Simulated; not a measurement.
V(CH2)F3 (CH2F3V), 7 atoms. Hardware: 4 threads of Arm Neoverse V2 on a shared host.

Correlated methods freeze 9 core orbitals; core or outer-core shells of V are correlated, in sets that lack core-valence functions.

(1) How many basis functions does each of these runs have, and roughly what does it cost? PBE-D4/def2-TZVP, charge 1 doublet at the geometry of the charge 0 singlet, energy, from earlier orbitals; PBE-D4/def2-SVP, charge 0 singlet, energy, from earlier orbitals; ωB97M-V/def2-TZVP, charge 0 singlet, energy, from earlier orbitals; r2SCAN-D4/def2-TZVPD, charge 0 singlet, energy, from earlier orbitals; CCSD(T)/def2-TZVP, charge 0 singlet, energy, from earlier orbitals; HF/def2-TZVP, charge 0 singlet, energy, from earlier orbitals; r2SCAN0-D4/def2-TZVP, charge 0 singlet, energy, from earlier orbitals; PBE0-D4/def2-TZVP, charge 0 singlet, energy, from earlier orbitals; PBE0-D4/def2-SVP, charge 0 singlet, energy with a search over starts; PBE0-D4/def2-SVP, charge 0 singlet, energy, from earlier orbitals; r2SCAN-D4/def2-TZVP, charge 0 triplet at the geometry of the charge 0 singlet, energy, from earlier orbitals; PBE-D4/def2-TZVPD, charge 0 singlet, energy, from earlier orbitals.

Results:

(1) Other jobs shared the machine, so times can vary by a factor of up to 3. A dash marks memory too small to be measured apart from the calling script's.

| run | functions | fitting or Cholesky vectors | wall time | peak host memory (GiB) |
| --- | --- | --- | --- | --- |
| PBE-D4/def2-SVP, charge 0 singlet, energy, from earlier orbitals | 97 | 1100 | 0.9 s | – |
| PBE0-D4/def2-SVP, charge 0 singlet, energy, from earlier orbitals | 97 | 981 | 1.4 s | – |
| PBE0-D4/def2-SVP, charge 0 singlet, energy with a search over starts | 97 | 981 | 1.7 s | – |
| PBE0-D4/def2-TZVP, charge 0 singlet, energy, from earlier orbitals | 181 | 1243 | 2.5 s | – |
| PBE-D4/def2-TZVPD, charge 0 singlet, energy, from earlier orbitals | 223 | 1320 | 2.6 s | – |
| PBE-D4/def2-TZVP, charge 1 doublet at the geometry of the charge 0 singlet, energy, from earlier orbitals | 181 | 1170 | 2.9 s | – |
| HF/def2-TZVP, charge 0 singlet, energy, from earlier orbitals | 181 | 1521 | 3.8 s | 0.58 |
| r2SCAN0-D4/def2-TZVP, charge 0 singlet, energy, from earlier orbitals | 181 | 1243 | 4.4 s | – |
| r2SCAN-D4/def2-TZVPD, charge 0 singlet, energy, from earlier orbitals | 223 | 1320 | 4.9 s | – |
| r2SCAN-D4/def2-TZVP, charge 0 triplet at the geometry of the charge 0 singlet, energy, from earlier orbitals | 181 | 1170 | 7 s | – |
| ωB97M-V/def2-TZVP, charge 0 singlet, energy, from earlier orbitals | 181 | 1189 | 8 s | – |
| CCSD(T)/def2-TZVP, charge 0 singlet, energy, from earlier orbitals | 181 | 1312 | 97 s | 2.3 |
